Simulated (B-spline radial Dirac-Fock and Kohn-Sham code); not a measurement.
Dipole and non-dipole photoemission parameters of Cf 4f5/2

System: the Cf atom, 1s2 2s2 2p6 3s2 3p6 3d10 4s2 4p6 4d10 4f14 5s2 5p6 5d10 5f10 6s2 6p6 7s2; threshold 538.0 eV (tabulated edge). The computed values come from an atomic code on a B-spline grid: Dirac-Hartree-Slater photoionisation with a Latter tail; cross sections with all multipoles, angular parameters from the dipole term and its interference with E2.

Input of the calculation (task.json; shells as n, l, electrons):

```json
{"items": [{
  "Z": 98,
  "q": 0,
  "cfg": [[1, 0, 2], [2, 0, 2], [2, 1, 6], [3, 0, 2], [3, 1, 6], [3, 2, 10], [4, 0, 2], [4, 1, 6], [4, 2, 10], [4, 3, 14], [5, 0, 2], [5, 1, 6], [5, 2, 10], [5, 3, 10], [6, 0, 2], [6, 1, 6], [7, 0, 2]],
  "A": 251,
  "rrms": 5.8435,
  "do": "xps",
  "hv": [53.7, 58.1, 60, 72.3, 80, 100, 112.0, 118.0, 155.0, 200, 235.0, 277.0, 323.0, 400, 443.0, 819.0, 1000, 1130.0, 1720.0, 1770.0, 1860.0, 2110.0, 5414.7, 7330.0, 8047.8, 8640.0, 11800.0, 12800.0, 13000.0],
  "edges": {"K": 134939.0, "L1": 26010.0, "L2": 25108.0, "L3": 19907.0, "M1": 6761.0, "M2": 6345.0, "M3": 5116.0, "M4": 4484.0, "M5": 4247.0, "N1": 1813.0, "N2": 1620.0, "N3": 1292.0, "N4": 991.0, "N5": 930.0, "N6": 538.0, "N7": 520.0, "O1": 416.0, "O2": 341.0, "O3": 245.0, "O4": 137.0, "O5": 122.0}
}]}
```

Launch: `python xray2_run.py task.json out`

```
hν (eV)  σ (kb)      β       γ       δ
    819    1400  0.355  -0.037  -0.002
   1000    1000  0.494  -0.058   0.005
   1130     782  0.604  -0.062   0.013
   1720     279  0.904   0.005   0.050
   1770     258  0.919   0.015   0.053
   1860     225  0.943   0.034   0.058
   2110     157  0.993   0.092   0.070
 5414.7    7.34  1.043   0.878   0.197
   7330    2.42  0.978   1.211   0.261
 8047.8    1.70  0.954   1.316   0.284
   8640    1.29  0.934   1.396   0.303
  11800       ?      ?       ?       ?
  12800   0.274  0.814   1.830   0.430
  13000   0.257  0.809   1.847   0.436
```

Question: Give the values at 11800 eV.

Answer: σ = 0.380 kb, β = 0.840, γ = 1.742, δ = 0.401.
